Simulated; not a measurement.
Reactions of `Cc1nccs1`.

Program: an electronic-structure code. Geometries: PBE0-D4/def2-TZVP. ΔE: electronic, gas phase. CCSD(T)/CBS is the MP2 limit (def2-TZVPP, def2-QZVPP) plus CCSD(T) − MP2 in def2-TZVPP, frozen cores. This one scheme is used for every species, atoms too. DFT in def2-TZVPP. Open shells (•) are unrestricted, without spin–orbit coupling. Spin–orbit coupling would lower the free atoms: a little for C, S. One conformer a species, not always the lowest.

```
                                             reaction  ωB97M-V (kcal/mol)
           `Cc1nccs1` → `[CH2]` (triplet) + `c1cscn1`               109.3
                    `Cc1nccs1` + H₂ → `c1cscn1` + CH₄               -11.8
                              `Cc1nccs1` → `Cc1cscn1`                 0.4
`Cc1nccs1` + `N[SiH](O)O` → `CN[SiH](O)O` + `c1cscn1`                13.9
          `Cc1nccs1` + `CCBO` → `CCB(C)O` + `c1cscn1`                -8.4
                   `Cc1nccs1` → 4 C• + 5 H• + N• + S•              1144.0
```

Give the CCSD(T)/CBS values in the same order. (Best estimate.)

The program gave: 108.8, -11.5, 0.5, 14.3, -8.0, 1135.1 kcal/mol.

Largest T1 diagnostic: 0.015, for `c1cscn1`.

Wall-clock times of runs on species here (2 to 14 atoms): PBE0-D4/def2-TZVPP single point (10 runs), 0.05 to 5.5 s each; PBE0-D4/def2-TZVP vibrational analysis (9 runs), 0.15 s to 4 min each. They ran on 2 to 4 threads of various AMD EPYC, Arm Neoverse and Intel Xeon processors (where recorded). Some hosts were shared with other jobs. The program was a development build.
